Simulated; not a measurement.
The numbers below are computed, except where a source is named.
All-electron atom: Rn19+ in [Kr] 4d10 4f14 5s2 5p5.

Code: a radial shooting solver on a logarithmic mesh with Libxc functionals. Model: scalar-relativistic Kohn-Sham, exchange-only LDA, spin-polarised, spherical densities, point nucleus; open shells are filled with parallel spins first (spin-orbit coupling, left out, can overturn this in heavy ions).

Energy parts (hartree):
part                   energy
total             -23408.6886
kinetic            26884.4573
electron-nucleus  -57735.6400
Hartree             7825.7822
exchange            -383.2881

Orbitals (lengths in bohr, moments of r in powers of bohr; r(90%) holds 90 % of the orbital's charge):
| orbital | occ. | eigenvalue (hartree) | <r^4> | <1/r> | r(90%) |
|---|---|---|---|---|---|
| 1s up | 1 | -3638.377 | 2.782e-07 | 109.4 | 0.0277 |
| 1s down | 1 | -3638.368 | 2.782e-07 | 109.4 | 0.0277 |
| 2s up | 1 | -675.3907 | 0.00003931 | 25.73 | 0.0985 |
| 2s down | 1 | -675.3850 | 0.00003931 | 25.73 | 0.0985 |
| 2p up | 3 | -575.0788 | 0.00003376 | 22.18 | 0.0948 |
| 2p down | 3 | -575.0710 | 0.00003376 | 22.18 | 0.0948 |
| 3s up | 1 | -177.1486 | 0.001397 | 9.525 | 0.239 |
| 3s down | 1 | -177.1421 | 0.001397 | 9.525 | 0.239 |
| 3p up | 3 | -148.7925 | 0.001596 | 8.508 | 0.248 |
| 3p down | 3 | -148.7855 | 0.001596 | 8.508 | 0.248 |
| 3d up | 5 | -121.6921 | 0.001223 | 7.955 | 0.233 |
| 3d down | 5 | -121.6854 | 0.001223 | 7.955 | 0.233 |
| 4s up | 1 | -53.59129 | 0.02915 | 4.141 | 0.509 |
| 4s down | 1 | -53.58003 | 0.02913 | 4.142 | 0.509 |
| 4p up | 3 | -44.26948 | 0.03926 | 3.697 | 0.549 |
| 4p down | 3 | -44.25691 | 0.03921 | 3.698 | 0.549 |
| 4d up | 5 | -34.06060 | 0.04993 | 3.344 | 0.586 |
| 4d down | 5 | -34.04604 | 0.04980 | 3.345 | 0.585 |
| 4f up | 7 | -22.92239 | 0.06168 | 3.000 | 0.620 |
| 4f down | 7 | -22.90577 | 0.06132 | 3.002 | 0.619 |
| 5s up | 1 | -21.46036 | 0.4712 | 1.916 | 1.02 |
| 5s down | 1 | -21.39715 | 0.4705 | 1.918 | 1.02 |
| 5p up | 3 | -18.39652 | 0.6778 | 1.715 | 1.11 |
| 5p down | 2 | -18.32963 | 0.6782 | 1.716 | 1.11 |
| 5d up | 0 | -14.81732 | 1.056 | 1.511 | 1.25 |
| 5d down | 0 | -14.75131 | 1.060 | 1.510 | 1.25 |
| 6s up | 0 | -11.55960 | 4.283 | 1.086 | 1.75 |
| 6s down | 0 | -11.52275 | 4.315 | 1.083 | 1.76 |

The highest occupied level is 5p down at -498.77 eV. For comparison, the ionisation energy in NIST's Atomic Spectra Database is 520 eV (theoretical). In exact Kohn-Sham theory the highest level is minus the ionisation energy, but local and semilocal functionals leave it too shallow, through self-interaction and a potential that decays too fast; potentials with the right tail come closer. Spin moment in Bohr magnetons: 1.

Run time: the run behind this took 0.31 s on one thread (processor not recorded).
